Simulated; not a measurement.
C$_{2}$H$_{6}$AlO, SMILES `C[O][Al][CH3]` radical, relaxed with UKS PBE-D4/def2-SVP in the Gaussian-basis code of the program from a rough embedded geometry. The force threshold is 0.03 eV/Å; the program also tests the step.

The species carries charge 0 and has multiplicity 2.

Start:

```xyz
10

C     1.279    1.150    0.740
O     1.304   -0.267    0.785
Al   -0.439   -0.859    0.828
C    -1.464   -1.080   -0.902
H     0.849    1.538   -0.143
H     2.416    1.473    0.743
H     0.863    1.596    1.666
H    -1.466   -0.160   -1.478
H    -2.447   -1.468   -0.728
H    -0.896   -1.922   -1.511
```

(1) How much energy does the relaxation release, and in how many steps? (An estimate is asked.)

(2) Which bonds change most? (An estimate is asked.)

(3) Give the relaxed structure. (Best estimate.)

Results:

(1) The calculation gave: 61.92 kJ/mol, in 12 steps, 2 of them rejected.

(2) Computed: O2–Al3 from 1.842 to 1.721 Å; C4–H10 from 1.184 to 1.111 Å; C1–H6 from 1.182 to 1.114 Å; C1–H5 from 1.056 to 1.117 Å.

(3) The calculation gave: 
```xyz
10

C     1.261    1.205    0.778
O     0.850   -0.076    1.167
Al   -0.217   -1.343    0.699
C    -1.350   -1.153   -0.928
H     0.747    1.575   -0.142
H     2.357    1.224    0.577
H     1.066    1.945    1.588
H    -1.251   -0.136   -1.364
H    -2.417   -1.340   -0.684
H    -1.046   -1.900   -1.692
```
